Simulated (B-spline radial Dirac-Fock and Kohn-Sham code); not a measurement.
# X-ray scattering factor of At³⁰⁺

System: At³⁰⁺, configuration 1s2 2s2 2p6 3s2 3p6 3d10 4s2 4p6 4d10 4f9.

Input of the calculation (task.json; shells as n, l, electrons):

```json
{"items": [{
  "Z": 85,
  "q": 30,
  "cfg": [[1, 0, 2], [2, 0, 2], [2, 1, 6], [3, 0, 2], [3, 1, 6], [3, 2, 10], [4, 0, 2], [4, 1, 6], [4, 2, 10], [4, 3, 9]],
  "A": 210,
  "rrms": 5.5391,
  "do": ["scatter"],
  "s": [0.0, 0.09, 0.12, 0.14, 0.18, 0.22, 0.27, 0.33, 0.41, 0.5, 0.62, 0.77, 0.95, 1.17, 1.44, 1.78, 2.2, 2.71, 3.35, 4.13, 5.1, 6.3, 7.77],
  "pz": [0, 0.1, 0.2, 0.3, 0.4, 0.5, 0.6, 0.8, 1.0, 1.2, 1.4, 1.6, 1.8, 2.0, 2.5, 3.0, 4.0, 5.0, 7.0, 10.0, 15.0, 20.0, 30.0, 40.0, 60.0, 100.0],
  "hv_scatter": [1000, 2000, 17479.3, 20000, 50000, 100000, 200000, 1000000]
}]}
```

Command: `python xray_run.py task.json out`

Calculated with a radial finite-basis atomic code, using Dirac-Fock orbitals of the configuration average with a finite nucleus. f₀ is the Fourier transform of the spherical electron density, S the Waller-Hartree incoherent function, and s = sin θ/λ. The electron scattering factor follows from the Mott-Bethe formula f_e = 0.023934 Å⁻¹·(Z − f₀)/s².

```
s (Å⁻¹)      f₀       S  f_e (Å)
      0  55.000   0.000        –
   0.09  54.708   0.213   89.507
   0.12  54.483   0.377   50.722
   0.14  54.298   0.511   37.491
   0.18  53.846   0.837   23.013
   0.22  53.290   1.236   15.681
   0.27  52.455   1.831   10.685
   0.33  51.264   2.669    7.415
   0.41  49.395   3.962    5.069
    0.5  46.980   5.595    3.640
   0.62  43.411   7.943    2.589
   0.77  38.706  10.947    1.869
   0.95  33.215  14.409    1.373
   1.17  27.375  18.247    1.008
   1.44  22.000  22.381    0.727
   1.78  17.763  26.891    0.508
    2.2  14.823  31.557    0.347
   2.71  12.374  35.929    0.237
   3.35   9.660  39.816    0.161
   4.13   7.127  43.102    0.109
    5.1   5.420  45.975    0.073
    6.3   4.436  48.430    0.049
   7.77   3.565  50.415    0.032
```

f₀ starts at the number of electrons, 55, and has fallen to half at s ≈ 1.17 Å⁻¹. The sum of ⟨r²⟩ over the electrons is 4.910 bohr². For an ion f_e diverges as s goes to zero, because of the net charge.
